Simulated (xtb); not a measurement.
xtb input (GFN2-xTB):

```bash
xtb mol.xyz --gfn 2 --ohess tight --chrg 1 --uhf 1
```
mol.xyz:
```
4

In    -0.03016056     0.02009915     0.03823892
F     -1.63447076    -1.05970645     0.04179371
F      0.04204667     1.82699427    -0.72148773
F      1.62671284    -0.79152863     0.70417938
```

End of the output:

```
         :::::::::::::::::::::::::::::::::::::::::::::::::::::
         ::                  THERMODYNAMIC                  ::
         :::::::::::::::::::::::::::::::::::::::::::::::::::::
         :: total free energy         -14.850530192135 Eh   ::
         ::.................................................::
         :: total energy              -14.820647789738 Eh   ::
         :: zero point energy           0.001685279033 Eh   ::
         :: G(RRHO) w/o ZPVE           -0.031567681430 Eh   ::
         :: G(RRHO) contrib.           -0.029882402398 Eh   ::
         :::::::::::::::::::::::::::::::::::::::::::::::::::::
imag cut-off (cm-1) :    5.00
 found            1  significant imaginary frequency
 writing imag mode distorted coords to xtbhess.xyz
 for further optimization.

optimized geometry written to: xtbopt.xyz

           -------------------------------------------------
          | TOTAL ENERGY              -14.820647789738 Eh   |
          | TOTAL ENTHALPY            -14.811887334551 Eh   |
          | TOTAL FREE ENERGY         -14.850530192135 Eh   |
          | GRADIENT NORM               0.000276713249 Eh/α |
          | HOMO-LUMO GAP               2.012640402211 eV   |
           -------------------------------------------------

------------------------------------------------------------------------
------------------------------------------------------------------------
 total:
 SCF:
 ANC optimizer:
 analytical hessian:
```
